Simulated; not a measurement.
The nobelium ion No67+, configuration [Ar] 3d10 4s2 4p5 (the NIST ground configuration).

All-electron calculation, Dirac Kohn-Sham, PBE, spin-unpolarised, spherical densities, point nucleus; open shells are shared between the two j in proportion to 2j + 1. Program: a radial shooting solver on a logarithmic mesh with Libxc functionals.

Energy parts (Ry):
total: -65670.3864
kinetic: 88932.2194
electron-nucleus: -164233.0692
Hartree: 10446.6766
exchange-correlation: -816.2131

Orbitals (lengths in bohr, moments of r in powers of bohr; <r^-3> diverges for s and p1/2; r(max) is where P^2 peaks; r(90%) holds 90 % of the orbital's charge):
\begin{tabular}{lrrrrrr}
orbital & occ. & eigenvalue (Ry) & <r^-3> & r(90%) & <1/r> & r(max) \\ \hline
1s1/2 & 2 & -11341.75 & - & 0.0217 & 151.4 & 0.006594 \\
2s1/2 & 2 & -2458.984 & - & 0.0761 & 39.28 & 0.04099 \\
2p1/2 & 2 & -2388.204 & - & 0.0653 & 39.03 & 0.02827 \\
2p3/2 & 4 & -1909.265 & 51940 & 0.0808 & 25.75 & 0.03860 \\
3s1/2 & 2 & -859.0524 & - & 0.182 & 14.27 & 0.1158 \\
3p1/2 & 2 & -828.4084 & - & 0.175 & 14.11 & 0.1065 \\
3p3/2 & 4 & -710.9351 & 14100 & 0.201 & 10.58 & 0.1261 \\
3d3/2 & 4 & -667.1765 & 2539 & 0.178 & 10.45 & 0.09588 \\
3d5/2 & 6 & -644.6669 & 1830 & 0.185 & 9.832 & 0.1009 \\
4s1/2 & 2 & -414.8381 & - & 0.350 & 6.764 & 0.2450 \\
4p1/2 & 1.66667 & -401.1799 & - & 0.347 & 6.662 & 0.2390 \\
4p3/2 & 3.33333 & -360.4691 & 5141 & 0.384 & 5.420 & 0.2693 \\
\end{tabular}

The highest occupied level is 4p3/2 at -4904.4 eV. For comparison, the ionisation energy in NIST's Atomic Spectra Database is 4930 eV (theoretical). In exact Kohn-Sham theory the highest level is minus the ionisation energy, but local and semilocal functionals leave it too shallow, through self-interaction and a potential that decays too fast; potentials with the right tail come closer. The density falls to 0.001 e/bohr^3 at r = 0.70 bohr. Summed over all electrons, <r^2> = 0.8577 bohr^2, which gives a Langevin (diamagnetic) susceptibility term of -0.679 x 10^-6 cm^3/mol.

Beside tabulated values, note that spin-unpolarised runs miss the spin-polarisation part of the exchange energy of open shells.

The calculation behind this took 0.1 s of wall time on one thread (processor not recorded).
